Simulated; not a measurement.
Consider the substitution at a C–N bond: `C=C=NCS` + `[OH][AlH2]` → `[AlH2][O]CS` + `C=C=N`.

Gas-phase electronic energies from the program, PBE0-D4/def2-TZVP geometries. CBS: MP2 limit from def2 TZ/QZ plus the TZ coupled-cluster correction, frozen cores. This one scheme is used for every species. Functionals use def2-TZVPP. Each species was taken in one conformer, which may not be the lowest. Close contacts that the SMILES don't draw, and that count in the energies: S···Al 2.54 Å in `[AlH2][O]CS`.

CCSD(T)/CBS gives +7.9 kJ/mol.

**Question.** Another level gave +1.0 kJ/mol. Which?
A. CCSD(T)/def2-TZVPP
B. ωB97X-V/def2-TZVPP
C. PBE/def2-TZVPP
D. HF/def2-TZVPP

**Answer.** B. ωB97X-V 1.0, PBE -3.7, HF/def2-TZVPP 13.7, CCSD(T)/def2-TZVPP 6.4 kJ/mol.

Largest T1 diagnostic among the species: 0.015.

The D4 term adds −3.3 kJ/mol with B3LYP and −1.4 kJ/mol with PBE0; it sums over pairs of atoms, weighted by their polarisabilities, and B3LYP, whose exchange is more repulsive, gets the larger term.

B3LYP here is the variant with VWN-RPA as its local correlation; programs differ in this.

CCSD(T)/CBS has its own doubt, a few kJ/mol and more with outer-core shells, so smaller differences from it don't rank the levels.

Wall times of runs on species here (5 to 10 atoms): PBE0-D4/def2-TZVPP single point (4 runs), 0.6 to 4.5 s each; CCSD(T)/def2-TZVPP single point (4 runs), 2.9 s to 1.7 min each. They ran on 2 to 4 threads of various AMD EPYC and Arm Neoverse processors (where recorded). Some hosts were shared with other jobs. The program was a development build.
